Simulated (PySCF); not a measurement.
Level of theory: PySCF with B3LYP-D3(BJ)/def2-TZVP // PBE0-D4/def2-SVP. All species are isolated molecules in the gas phase. One relaxed conformer stands for a flexible species; it need not be the lowest. B3LYP has the VWN-RPA correlation part, as in Gaussian. Excitations are Tamm–Dancoff values on a coarser integration grid. The basis has no diffuse functions, so Rydberg states are missing or too high.

Reference species (SMILES): `[SH][Ge]([O]C)([O]C)[SH]` (neutral, multiplicity 1).

* **S1 excitation (TDA)**: 5.54 eV
* **HOMO–LUMO gap**: 6.67 eV
* **S1–T1 gap (TDA)**: 0.45 eV

Changed species: `[SH][Ge]([SH])([O]C)[SH]` (3 of 4 OCH3 replaced by SH; the reference has 2 of 4 OCH3 replaced by SH).

Task: Predict the effect on the S1 excitation (TDA), HOMO–LUMO gap and S1–T1 gap (TDA).

Result: the S1 excitation (TDA) falls by 0.61 eV, to 4.93 eV; the HOMO–LUMO gap drops by 0.72 eV, to 5.95 eV; the S1–T1 gap (TDA) falls by 0.02 eV, to 0.43 eV.
